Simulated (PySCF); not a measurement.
Ranking problems on computed properties.

Each SMILES stands for a single optimised conformer of the isolated species, non-relativistic unless stated. Electronic properties by PySCF.

The conformers computed, where there is a choice (atom-mapped SMILES and torsion angles):
- `[CH:1]#[C:2][Si@H:3]1[CH:4]=[C:5]([CH2:6][OH:7])[SiH2:8][O:9]1`: C4–C5–C6–O7 158°, H–O7–C6–C5 -62°
- `[CH3:1][C:2]#[C:3]/[C:4]([SiH2:5][F:6])=[C:7](\[SiH3:8])[C:9]#[N:10]`: C3–C4–Si5–F6 -3°
- `[CH3:1][C:2]#[C:3][C@@H:4]([SiH2:5][CH3:6])[N:7]([CH3:8])[CH3:9]`: C3–C4–Si5–C6 170°, C3–C4–N7–C8 -56°
- `[CH2:1]=[CH:2][C@:3]([CH:4]=[O:5])([CH2:6][SiH3:7])[CH:8]1[CH2:9][CH2:10]1`: C1–C2–C3–C4 150°, C2–C3–C4–O5 -147°, C2–C3–C6–Si7 160°, C2–C3–C8–C9 43°
- `[CH3:1][Si@@H:2]([CH2:3][C:4]#[N:5])[C:6]([CH3:7])([CH3:8])[CH3:9]`: C1–Si2–C3–C4 69°, C1–Si2–C6–C7 82°
- `[CH2:1]=[CH:2]/[CH:3]=[CH:4]\[CH2:5][CH:6][NH2:7]`: C1–C2–C3–C4 -179°, C3–C4–C5–C6 -6°, C4–C5–C6–N7 -82°, H–N7–C6–C5 -27°, H–N7–C6–C5 -158°
- `[CH3:1][CH2:2][C@@H:3]1[CH2:4][C@:5]1([SiH3:6])/[CH:7]=[N:8]\[CH3:9]`: C1–C2–C3–C4 -87°, C4–C5–C7–N8 60°
- `[CH:1]#[C:2]/[C:3]([F:4])=[CH:5]/[C@H:6]([CH3:7])[CH:8]([CH3:9])[CH3:10]`: C3–C5–C6–C7 -130°, C5–C6–C8–C9 59°
- `[CH2:1]=[CH:2]/[C:3](=[CH:4]\[CH2:5][F:6])[C:7](=[CH2:8])[CH2:9][CH3:10]`: C1–C2–C3–C4 173°, C3–C4–C5–F6 178°, C2–C3–C7–C8 -63°, C3–C7–C9–C10 -66°

The conformers of `CC[C@@H]1C[C@@H]2C=C[C@@]1(F)C2` and `C=CC[C@@H]1C[C@@H](C=O)C[SiH2]1` aren't listed.

Question: Rank by dipole moment, highest first (PBE0/pcSseg-1 at GFN2-xTB geometries).
A. `C=C[C@](C=O)(C[SiH3])C1CC1`
B. `CC#C/C([SiH2]F)=C(\[SiH3])C#N`
C. `C(#C[C@H](N(C)C)[SiH2]C)C`
D. `C#C[Si@H]1C=C(CO)[SiH2]O1`

Answer: B (4.75 D), A (3.57 D), D (2.22 D), C (0.94 D).

Question: Rank by smallest rotational constant, highest first (GFN2-xTB).
A. `CC#C/C([SiH2]F)=C(\[SiH3])C#N`
B. `CC#C[C@@H]([SiH2]C)N(C)C`
C. `C[Si@@H](CC#N)C(C)(C)C`
D. `CC[C@@H]1C[C@]1([SiH3])/C=N\C`
E. `C=C/C=C\C[CH]N` [radical]

Answer: E (1.305 GHz), C (0.888 GHz), D (0.722 GHz), B (0.664 GHz), A (0.442 GHz).

Question: Give the two extremes of that set in cm⁻¹.

Answer: `CC#C/C([SiH2]F)=C(\[SiH3])C#N`: 0.0148 cm⁻¹; `C=C/C=C\C[CH]N` [doublet state]: 0.0435 cm⁻¹.

Question: Rank by HOMO–LUMO gap, lowest first (PBE0/pcSseg-1 at GFN2-xTB geometries).
A. `CC[C@@H]1C[C@]1([SiH3])/C=N\C`
B. `C[Si@@H](CC#N)C(C)(C)C`
C. `CC#C[C@@H]([SiH2]C)N(C)C`
D. `[SiH2](F)/C(C#CC)=C(\C#N)[SiH3]`
E. `CC[C@@H]1C[C@@H]2C=C[C@@]1(F)C2`
F. `C#C/C(F)=C/[C@H](C)C(C)C`
G. `C#C[Si@H]1C=C(CO)[SiH2]O1`
H. `[SiH3]C[C@@](C1CC1)(C=O)C=C`

Answer: D (4.81 eV), F (6.15 eV), H (6.35 eV), A (6.66 eV), G (6.89 eV), C (7.11 eV), E (7.36 eV), B (8.76 eV).

Question: By how much do the two ends of that ranking differ?

Answer: By 3.95 eV, between `C[Si@@H](CC#N)C(C)(C)C` and `CC#C/C([SiH2]F)=C(\[SiH3])C#N`.

Question: Rank by HOMO energy, highest first (PBE0/pcSseg-1 at GFN2-xTB geometries).
A. `C=C/C(=C\CF)C(=C)CC`
B. `CC#C[C@@H]([SiH2]C)N(C)C`
C. `C=CC[C@@H]1C[C@@H](C=O)C[SiH2]1`
D. `C#C[Si@H]1C=C(CO)[SiH2]O1`
E. `CC[C@@H]1C[C@]1([SiH3])/C=N\C`
F. `C#C/C(F)=C/[C@H](C)C(C)C`
G. `CC(C)([Si@H](CC#N)C)C`

Answer: B (-6.19 eV), A (-6.57 eV), E (-6.72 eV), F (-6.97 eV), C (-7.42 eV), D (-7.84 eV), G (-8.02 eV).

Question: By how much do the two ends of that ranking differ?

Answer: By 1.83 eV, between `CC#C[C@@H]([SiH2]C)N(C)C` and `C[Si@@H](CC#N)C(C)(C)C`.

Run times: 11 timed runs behind this (inputs of 17 to 24 atoms) took 32 s to 2.1 min of wall time each (median 1.7 min), on one thread of various AMD EPYC and Arm Neoverse processors. The hosts were shared with other jobs.
